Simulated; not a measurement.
Reactions of CH$_{7}$NOSi (`C[SiH](N)O`).

Computed with an electronic-structure code on PBE0-D4/def2-TZVP structures; ΔE is electronic, products minus reactants. CCSD(T)/CBS is the MP2 limit (def2-TZVPP, def2-QZVPP) plus CCSD(T) − MP2 in def2-TZVPP, frozen cores. This one scheme is used for every species. DFT in def2-TZVPP. Elements past krypton have def2 core potentials. For I outer-core shells are correlated without core-valence functions, which leaves a few kJ/mol of doubt a bond. Each species was taken in one conformer, which may not be the lowest.

```tsv
reaction	ωB97M-V (kJ/mol)	HF/CBS(def2) (kJ/mol)	B2PLYP (kJ/mol)	r2SCAN-D4 (kJ/mol)	CCSD(T)/CBS(def2) (kJ/mol)
`C[SiH](N)O` + `C[SiH2]B[SiH3]` → `C[SiH2][SiH](N)O` + `CB[SiH3]`	-5	-3	-7	-6	-3
`C[SiH](N)O` + H₂ → `C[SiH2]N` + H₂O	95	86	93	99	92
`C[SiH](N)O` + HI → `C[SiH](O)I` + NH₃	-31	-26	-30	-35	-36
`C[SiH](N)O` + NH₃ → `N[SiH](N)O` + CH₄	-73	-83	-76	-74	-73
```

Largest T1 diagnostic: 0.013, for `C[SiH2]B[SiH3]`.

Wall times of runs on species here: CCSD(T)/def2-TZVPP single point (12 runs), 0.1 s to 9.9 min each. They ran on 2 to 4 threads of various AMD EPYC and Arm Neoverse processors (where recorded). Some shared hosts; development build.
